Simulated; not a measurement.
Reaction (ligand exchange at a Ge–N bond): `[Cl][GeH2][NH][SiH](Cl)Cl` + `OC(F)(F)F` → `FC(F)(F)[O][GeH2][Cl]` + `N[SiH](Cl)Cl`

Calculated with an electronic-structure code (gas phase, PBE0-D4/def2-TZVP geometries, no zero-point term in ΔE). CCSD(T)/CBS adds triple-zeta CCSD(T) − MP2 to the extrapolated MP2 energy (def2 sets, frozen cores). Functionals use def2-TZVPP. For Ge outer-core shells are correlated without core-valence functions, which leaves a few kJ/mol of doubt a bond. Scalar relativity is left out up to krypton. One conformer a species, not always the lowest.

Question: Is it downhill or uphill in electronic energy at CCSD(T)/CBS, and by how much? (An estimate is asked.)

Answer: Computed: Downhill: ΔE = -0.10 eV.

Question: What do these levels give: PBE-D4, r2SCAN-D4, ωB97X-V, r2SCAN, PBE0, HF/def2-TZVPP, CCSD(T)/def2-TZVPP, HF/def2-QZVPP, MP2/def2-QZVPP, SCS-MP2/def2-QZVPP, HF/CBS(def2), MP2/CBS(def2)? (An estimate is asked.)

Answer: the program gave: PBE-D4 -0.13, r2SCAN-D4 -0.17, ωB97X-V -0.17, r2SCAN -0.19, PBE0 -0.15, HF/def2-TZVPP -0.21, CCSD(T)/def2-TZVPP -0.11, HF/def2-QZVPP -0.22, MP2/def2-QZVPP -0.08, SCS-MP2/def2-QZVPP -0.12, HF/CBS(def2) -0.22, MP2/CBS(def2) -0.08 eV.

Largest T1 diagnostic among the species: 0.011.

In def2-TZVPP, CCSD(T) changes the Hartree–Fock value by +0.11 eV (the triples alone add +0.01 eV) and MP2 changes it by +0.13 eV. The D4 term adds +0.07 eV with B3LYP and +0.04 eV with PBE0; it sums over pairs of atoms, weighted by their polarisabilities, and B3LYP, whose exchange is more repulsive, gets the larger term.

B3LYP here is the variant with VWN-RPA as its local correlation; programs differ in this.

Wall-clock times of runs on species here (6 to 10 atoms): PBE-D4/def2-TZVPP single point (4 runs), 1.4 to 2.3 s each on 2 threads, plus one NVIDIA H100 GPU for 2 of the runs; PBE0-D4/def2-TZVP vibrational analysis (2 runs), 60 to 90 s each on 2 threads. The processor was AMD EPYC 7R13 (where recorded). Some hosts and some GPUs were shared, so the times are rough. The program was a development build.
